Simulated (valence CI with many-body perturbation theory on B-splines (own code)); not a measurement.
**Og⁶⁹⁺: calculated level list**

Calculated by relativistic CI+MBPT: three valence electrons over a frozen Dirac-Fock core [Kr] 4d10, a basis of 8 s, 8 p, 9 d, 9 f, 6 g, 3 h, 2 i functions for each j, with the one-electron correlation potential Σ1, the two-electron term Σ2, the three-electron term Σ3, Breit, model QED; selected CI, second order for the rest, scaled by the run's own slope (own B-spline code, finite nucleus).

No measured spectrum was set against this ion. As an estimate, large intervals hold to a few tenths of a per cent, small ones and those within an open d or f shell to about a per cent. Core correlation moves these levels by up to 14000 cm⁻¹, and in measured spectra 5 to 20 % of such shifts remained as error; rates that hang on mixing are uncertain with them. Only levels of the ground parity were solved; by the run's estimate the other parity begins above the list, which can be wrong where configurations are misplaced. The start configuration was taken from a lighter ion of the sequence.

Levels 1 to 41 of 41, with energies above the lowest level, (4f5/2^3) J=9/2. "Leading %" is the weight of the configuration and term that name the level; weights of strongly mixed levels are sums over their largest components and can fall short. In the jj column 3d3/2^4 stands for four electrons in 3d with j = 3/2. Lifetimes count E1, E2, E3, M1 and M2 decay at the calculated energies, and are blank where another channel may lead or the interval is too uncertain; long ones can be off by a factor of two.

| No. | Configuration | Term | J | E (cm⁻¹) | Leading % | g | Leading jj | Lifetime |
| --- | --- | --- | --- | --- | --- | --- | --- | --- |
| 1 | 4f³ | ⁴I° | 9/2 | 0 | 53 | 0.824 | 4f5/2^3 (99 %) |  |
| 2 | 4f³ | ²D° | 3/2 | 90407 | 46 | 0.820 | 4f5/2^3 (99 %) |  |
| 3 | 4f³ | ²F° | 5/2 | 150370 | 42 | 0.820 | 4f5/2^3 (99 %) | 28.3 ms |
| 4 | 4f³ | ⁴I° | 11/2 | 458140 | 83 | 0.975 | 4f5/2^2 4f7/2 (100 %) | 383 ns |
| 5 | 4f³ | ²G° | 9/2 | 501660 | 35 | 0.980 | 4f5/2^2 4f7/2 (99 %) | 674 ns |
| 6 | 4f³ | ²K° | 13/2 | 536720 | 62 | 0.981 | 4f5/2^2 4f7/2 (99 %) | 205 μs |
| 7 | 4f³ | ⁴F° | 5/2 | 539320 | 62 | 1.001 | 4f5/2^2 4f7/2 (100 %) | 667 ns |
| 8 | 4f³ | ²G° | 7/2 | 542400 | 54 | 0.973 | 4f5/2^2 4f7/2 (100 %) | 2.35 μs |
| 9 | 4f³ | ⁴F° | 3/2 | 543080 | 34 | 1.215 | 4f5/2^2 4f7/2 (100 %) | 706 ns |
| 10 | 4f³ | ²L° | 15/2 | 575380 | 56 | 0.993 | 4f5/2^2 4f7/2 (99 %) |  |
| 11 | 4f³ | ⁴G° | 7/2 | 587690 | 54 | 1.063 | 4f5/2^2 4f7/2 (99 %) | 540 ns |
| 12 | 4f³ | ⁴D° | 5/2 | 608630 | 38 | 1.063 | 4f5/2^2 4f7/2 (99 %) | 594 ns |
| 13 | 4f³ | ⁴D° | 1/2 | 609330 | 68 | 0.200 | 4f5/2^2 4f7/2 (100 %) | 881 ns |
| 14 | 4f³ | ⁴D° | 3/2 | 609970 | 41 | 1.023 | 4f5/2^2 4f7/2 (99 %) |  |
| 15 | 4f³ | ²I° | 11/2 | 611330 | 46 | 1.021 | 4f5/2^2 4f7/2 (100 %) | 17.1 μs |
| 16 | 4f³ | ²H° | 9/2 | 652410 | 40 | 1.039 | 4f5/2^2 4f7/2 (97 %) |  |
| 17 | 4f³ | ²F° | 7/2 | 796450 | 50 | 1.151 | 4f5/2^2 4f7/2 (96 %) | 5.25 μs |
| 18 | 4f³ | ⁴I° | 13/2 | 947750 | 77 | 1.059 | 4f5/2 4f7/2^2 (99 %) | 249 ns |
| 19 | 4f³ | ²H° | 9/2 | 997210 | 41 | 1.061 | 4f5/2 4f7/2^2 (100 %) | 307 ns |
| 20 | 4f³ | ⁴I° | 15/2 | 1008700 | 44 | 1.067 | 4f5/2 4f7/2^2 (97 %) | 539 ns |
| 21 | 4f³ | ²H° | 11/2 | 1009800 | 61 | 1.097 | 4f5/2 4f7/2^2 (99 %) | 536 ns |
| 22 | 4f³ | ⁴F° | 7/2 | 1014300 | 54 | 1.073 | 4f5/2 4f7/2^2 (100 %) | 326 ns |
| 23 | 4f³ | ⁴S° | 3/2 | 1027600 | 43 | 1.297 | 4f5/2 4f7/2^2 (100 %) | 326 ns |
| 24 | 4f³ | ⁴G° | 9/2 | 1054000 | 56 | 1.116 | 4f5/2 4f7/2^2 (99 %) | 333 ns |
| 25 | 4f³ | ²D° | 5/2 | 1054900 | 65 | 1.158 | 4f5/2 4f7/2^2 (99 %) | 528 ns |
| 26 | 4f³ | ²P° | 1/2 | 1077400 | 68 | 0.436 | 4f5/2 4f7/2^2 (100 %) | 519 ns |
| 27 | 4f³ | ²I° | 11/2 | 1078600 | 40 | 1.063 | 4f5/2 4f7/2^2 (99 %) | 612 ns |
| 28 | 4f³ | ²I° | 13/2 | 1080700 | 82 | 1.040 | 4f5/2 4f7/2^2 (100 %) | 942 ns |
| 29 | 4f³ | ²L° | 17/2 | 1089700 | 100 | 1.046 | 4f5/2 4f7/2^2 (100 %) | 1.04 μs |
| 30 | 4f³ | ²D° | 3/2 | 1103700 | 45 | 0.991 | 4f5/2 4f7/2^2 (99 %) | 299 ns |
| 31 | 4f³ | ²F° | 5/2 | 1118000 | 46 | 0.954 | 4f5/2 4f7/2^2 (100 %) | 258 ns |
| 32 | 4f³ | ⁴D° | 7/2 | 1131500 | 50 | 1.232 | 4f5/2 4f7/2^2 (96 %) | 433 ns |
| 33 | 4f³ | ²G° | 9/2 | 1169500 | 66 | 1.042 | 4f5/2 4f7/2^2 (98 %) | 823 ns |
| 34 | 4f³ | ²G° | 7/2 | 1206200 | 51 | 1.018 | 4f5/2 4f7/2^2 (98 %) | 756 ns |
| 35 | 4f³ | ²F° | 5/2 | 1317900 | 76 | 0.918 | 4f5/2 4f7/2^2 (96 %) | 544 ns |
| 36 | 4f³ | ⁴I° | 15/2 | 1460900 | 49 | 1.110 | 4f7/2^3 (98 %) | 253 ns |
| 37 | 4f³ | ²G° | 9/2 | 1506000 | 49 | 1.123 | 4f7/2^3 (99 %) | 247 ns |
| 38 | 4f³ | ²H° | 11/2 | 1535900 | 50 | 1.123 | 4f7/2^3 (99 %) | 246 ns |
| 39 | 4f³ | ²D° | 3/2 | 1544700 | 42 | 1.112 | 4f7/2^3 (100 %) | 241 ns |
| 40 | 4f³ | ²D° | 5/2 | 1633800 | 46 | 1.083 | 4f7/2^3 (96 %) | 240 ns |
| 41 | 4f³ | ²F° | 7/2 | 1683000 | 59 | 1.116 | 4f7/2^3 (98 %) | 202 ns |

The ionisation energy to 4f² ³H4 of the next ion comes out as 4918.8 eV. All 41 levels together are meant to be complete up to 1750300 cm⁻¹.

The calculation behind this took 90 s on one thread of Intel Xeon at 2.3 GHz. The host was shared, so the time is rough.
